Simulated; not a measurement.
Redistribution: C3H5F + CBr3Cl → C2H2ClF + C2H3Br3

Gas-phase species: C3H5F `C/C=C/F`, singlet; CBr3Cl `ClC(Br)(Br)Br`, singlet; C2H2ClF (1-chloro-2-fluoroethylene) `F/C=C/Cl`, singlet; C2H3Br3 `CC(Br)(Br)Br`, singlet. The partners trade CH3 for Cl; both sit on C, so the bond types are kept.

Shapes, held fixed at every level: PBE0-D4/def2-TZVP. Programs: an electronic-structure code. The zero-point and thermal change to 298 K, harmonic and unscaled (PBE0-D4/def2-TZVP), is +1.5 kJ/mol.

```csv
level,kind,ΔH(298 K) (kJ/mol),less CCSD(T)/def2-TZVPP
SPW92/def2-TZVPP,LDA,-31.2,+7.8
PBE-D4/def2-TZVPP,GGA,-29.6,+9.4
r2SCAN0-D4/def2-TZVPP,global hybrid,-37.7,+1.3
MP2/def2-TZVPP,perturbation theory,-37.1,+1.9
CCSD(T)/def2-SVP,coupled cluster or CI,-40.1,-1.1
CCSD/def2-SVP,coupled cluster or CI,-40.8,-1.8
CCSD/def2-TZVPP,coupled cluster or CI,-39.9,-0.9
CCSD(T)/def2-TZVPP,coupled cluster or CI,-39.0,0.0
```

The highest level, CCSD(T)/def2-TZVPP, gives ΔH(298 K) = -39.0 kJ/mol; the levels span -40.8 to -29.6. The column of differences is taken from that level and isn't an error. No measured value is set beside it here. Relativity is left out for Br. Outer-core shells of Br are correlated, in sets that cover them unevenly.

Cost: 24 timed runs behind this (inputs of 5 to 9 atoms) took 0.9 s to 2.3 min of wall time each (median 6 s), on 2 threads of AMD EPYC 7R13 (where recorded), plus one NVIDIA H100 GPU for 6 of the runs. Some hosts and some GPUs were shared, so the times are rough. The program was a development build.
